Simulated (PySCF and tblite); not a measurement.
Values are calculated unless marked as measured or tabulated.
Stationary points of (Me)3Ti-NH-SiH3 at GFN2-xTB, in Å:

Structure A

```
 1 Ti    0.090    0.185    0.363
 2 C     2.138   -0.075    0.132
 3 C    -0.664   -1.491    1.329
 4 C    -0.164    1.780    1.663
 5 N    -0.812    0.603   -1.245
 6 Si   -0.931   -0.468   -2.569
 7 H     2.355   -1.078   -0.271
 8 H     2.684    0.030    1.083
 9 H     2.551    0.663   -0.575
10 H    -0.525   -2.389    0.707
11 H    -1.744   -1.387    1.525
12 H    -0.165   -1.672    2.296
13 H     0.327    1.582    2.626
14 H     0.270    2.704    1.250
15 H    -1.231    1.968    1.864
16 H    -1.351    1.469   -1.318
17 H    -0.575    0.177   -3.851
18 H     0.028   -1.564   -2.258
19 H    -2.290   -1.028   -2.758
```

Structure B

```
 1 Ti    0.293    0.131    0.279
 2 C     2.358    0.107    0.463
 3 C    -0.405   -1.626    1.127
 4 C    -0.455    1.692    1.428
 5 N    -0.138    0.435   -1.529
 6 Si   -1.410   -0.385   -2.323
 7 H     2.806   -0.680   -0.165
 8 H     2.656   -0.084    1.505
 9 H     2.803    1.070    0.162
10 H    -0.037   -2.497    0.561
11 H    -1.507   -1.649    1.095
12 H    -0.095   -1.750    2.177
13 H    -0.179    1.574    2.489
14 H    -0.070    2.667    1.090
15 H    -1.555    1.727    1.367
16 H     0.325    1.185   -2.043
17 H    -1.567    0.102   -3.704
18 H    -1.123   -1.843   -2.372
19 H    -2.699   -0.175   -1.608
```

Structure C

```
 1 Ti    0.321    0.015    0.257
 2 C     2.364    0.228    0.539
 3 C    -0.236   -1.737    1.222
 4 C    -0.572    1.606    1.250
 5 N    -0.003   -0.024   -1.605
 6 Si   -1.562   -0.050   -2.299
 7 H     2.923   -0.592    0.062
 8 H     2.613    0.223    1.610
 9 H     2.728    1.178    0.115
10 H     0.230   -2.618    0.751
11 H    -1.328   -1.874    1.175
12 H     0.057   -1.732    2.286
13 H    -0.130    1.784    2.244
14 H    -0.473    2.536    0.667
15 H    -1.648    1.415    1.390
16 H     0.780    0.004   -2.262
17 H    -1.869    1.160   -3.095
18 H    -1.768   -1.198   -3.209
19 H    -2.490   -0.144   -1.137
```

The path came from a restrained scan, a climbing-image band and a saddle search at GFN2-xTB; energies are B3LYP/pcSseg-1 (pcSseg-2 on Ti) + D3(BJ)//GFN2-xTB, thermal terms GFN2-xTB.

Problem. Which structure is a saddle point, and along which motion?

Solution. B: one imaginary mode (146i cm⁻¹ at GFN2-xTB, mostly on H16, H18, H19), along the rotation about the Ti1–N5 bond (torsion C2–Ti1–N5–Si6 from 65° to 186°, rising).

Problem. Give their symmetry and energies above the lowest.

Solution. A C1, 0.1 kcal/mol; B C1, 2.0 kcal/mol; C C1, 0.0 kcal/mol.

The barrier is low, and the GFN2-xTB saddle may lie off the DFT one, so take it as rough.

Timing: the calculation behind this (19 atoms in its input) took 2.8 min (wall time) on one thread of Arm Neoverse V1, with a peak memory of 1.1 GiB. The host was shared, so the time is rough.
